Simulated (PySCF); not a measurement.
O₃S, charge +1, doublet, at a GFN2-xTB geometry (a state made from the parent by changing its charge; the spin is typed, not shown lowest); B3LYP/def2-SVP (PySCF).

This input is right and runs as meant.

Here is a job for PySCF.
```python
from pyscf import gto, scf, dft

mol = gto.Mole()
mol.atom = '''
O 
S  1 1.421578
O  2 1.421578 1 120.000000
O  2 1.421578 3 120.000000 1 -180.000000
'''
mol.basis = 'def2-svp'
mol.charge = 1
mol.spin = 1
mol.verbose = 4
mol.build()

mf = dft.UKS(mol)
mf.xc = 'b3lyp'
mf.kernel()
mf.analyze()
```

It converges to -623.00222 Eh.

Edit:
```diff
 mol.basis = 'def2-svp'
-mol.charge = 1
+mol.charge = 2
 mol.spin = 1
```

Question: What does the program do after this edit?

Answer: The charge was typed as 2. The program stops before any SCF cycle: `RuntimeError: Electron number 38 and spin 1 are not consistent`.

Edit:
```diff
 S  1 1.421578
-O  2 1.421578 1 120.000000
+O  4 1.421578 1 120.000000
 O  2 1.421578 3 120.000000 1 -180.000000
```

Question: Predict the outcome of the edited job.

Answer: Row 3 of the Z-matrix refers to an atom that comes later. The program stops before any SCF cycle: `IndexError: list index out of range`.

Edit:
```diff
 mf.xc = 'b3lyp'
+mf.disp = 'd3-bj'
 mf.kernel()
```

Question: Predict the outcome of the edited job.

Answer: The dispersion key is misspelt. The program stops before any SCF cycle: `ValueError: Unknown dispersion version d3-bj.`.

Edit:
```diff
 mf.xc = 'b3lyp'
+mf.grids.level = 0
 mf.kernel()
```

Question: What happens when this is run?

Answer: grids.level = 0 is too coarse. The run ends without an error, but with the wrong result: -622.91500 Eh against -623.00222 Eh for the correct input (54.73 kcal/mol). Signs: electrons on the grid 38.974 in place of 39.000.
